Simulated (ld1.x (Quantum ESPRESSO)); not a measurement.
# Np (Z = 93): excitation energies, all-electron against TM

Np (Z = 93), norm-conserving Troullier–Martins (Kleinman–Bylander form), made with ld1.x (Quantum ESPRESSO) 7.5 (PBE, scalar-relativistic). Core [Rn], reference 5f4 6d1 7s2 7p0. Waves: 7s (bound): rc 2.55 bohr; 7p (bound, empty): rc 3.35 bohr; 6d (bound): rc 4.20 bohr; 5f (bound): rc 1.60 bohr. Local part: all-electron potential smoothed inside 2.25 bohr (lloc = -2). Core correction: none.

Energies are relative to the spin-unpolarised reference configuration 5f4 6d1 7s2 7p0; without spin polarisation the order of configurations can differ from experiment.

| valence configuration | charge | ΔE all-electron (eV) | error AE − PS (meV) |
| --- | --- | --- | --- |
| 5f4 6d1 7s1 7p0 | +1 | 6.817 | +6.6 |
| 5f4 6d0 7s0 7p0 | +3 | 37.419 | +524 |
| 5f5 6d0 7s2 7p0 | 0 | -0.978 | -425 |
| 5f4 6d1 7s1 7p1 | 0 | 3.277 | 0.0 |
| 5f4 6d1 7s0 7p1 | +1 | 10.936 | +1.1 |
| 5f4 6d1 7s0 7p2 | 0 | 6.756 | +10 |

(1) What are ΔE and the potential's error for 5f4 6d1 7s0 7p0?

Note: ghost states, extra bound levels that the all-electron valence spectrum of the same l lacks: s at -15.5 eV, p at -3.0 eV. A true bound ghost makes a file unfit for plane-wave use.

Answers

(1) ΔE = 19.071 eV all-electron; the error (AE − PS) is +175 meV.

These tests converged, but a pseudo level misses the all-electron one widely, so the file describes the atom poorly there or has found another state: 5f4 6d0 7s0 7p0: empty 7p by 2.7 eV (a node warning on the way).

Cost: the calculation behind this needed 1.9 s (wall time) on one thread (processor not recorded).
